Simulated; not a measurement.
The numbers below are computed, except where a source is named.
Species: Lr3+. Configuration: [Rn] 5f13 6d1 (not the ground configuration). Code: a radial shooting solver on a logarithmic mesh with Libxc functionals. Model: scalar-relativistic Kohn-Sham, LDA (Slater exchange, Perdew-Wang correlation), spin-polarised, spherical densities, finite nucleus; open shells are filled with parallel spins first (spin-orbit coupling, left out, can overturn this in heavy ions); Fermi nuclear charge, rms radius 5.95 fm (estimated from 0.836 A^(1/3) + 0.57 fm).

Radial electron density D(r) = 4 pi r^2 rho(r):

r (bohr)   D(r) (e/bohr)   spin D(r)
0.0004888          17.38  -0.0000243
0.0005691          21.01  -0.0000293
0.0006625          25.31  -0.0000351
0.0007712          30.35  -0.0000418
0.0008979          36.24  -0.0000496
0.001045           43.05  -0.0000584
0.001217           50.85  -0.0000684
0.001417           59.68  -0.0000794
0.001649           69.53  -0.0000913
0.00192            80.33   -0.000104
0.002235           91.90   -0.000117
0.002602           104.0   -0.000130
0.003029           116.1   -0.000143
0.003526           127.8   -0.000155
0.004105           138.3   -0.000166
0.004779           146.9   -0.000176
0.005564           152.8   -0.000188
0.006477           155.3   -0.000203
0.00754            154.2   -0.000227
0.008778           149.9   -0.000266
0.01022            143.6   -0.000327
0.0119             137.3   -0.000413
0.01385            133.7   -0.000514
0.01612            135.7   -0.000594
0.01877            145.0   -0.000571
0.02185            161.4   -0.000292
0.02544            181.7    0.000490
0.02961            200.0     0.00212
0.03448            209.4     0.00499
0.04014            205.8     0.00948
0.04672            190.9      0.0159
0.05439            173.7      0.0243
0.06383            166.2      0.0356
0.07431            175.6      0.0500
0.08651            194.7      0.0712
0.1007             206.2       0.105
0.1172             195.8       0.159
0.1365             166.8       0.236
0.1589             140.5       0.323
0.185              136.0       0.386
0.2153             149.2       0.379
0.2507             155.5       0.275
0.2919             136.6       0.110
0.3398             100.2    -0.00156
0.3955             69.70      0.0720
0.4605             57.84       0.375
0.5361             57.64       0.800
0.6241             55.71        1.15
0.7265             47.37        1.27
0.8458             36.48        1.19
0.9846             27.24        1.02
1.146              20.33       0.885
1.334              14.69       0.815
1.553              9.764       0.776
1.808              5.757       0.714
2.105              2.971       0.597
2.451              1.349       0.437
2.853             0.5492       0.271
3.322             0.2045       0.139
3.867            0.06881      0.0576
4.502            0.01979      0.0184
5.241           0.004498     0.00438
6.101          0.0007479    0.000742

D(r) has 5 maxima, at r = 0.00669, 0.0356, 0.102, 0.243, 0.553 bohr, and minima at 0.0143, 0.0633, 0.176, 0.491 bohr, inside which lie 1.80, 10.70, 30.33, 63.45 electrons.

Time and hardware: the calculation behind this took 0.39 s of wall time on one thread (processor not recorded).
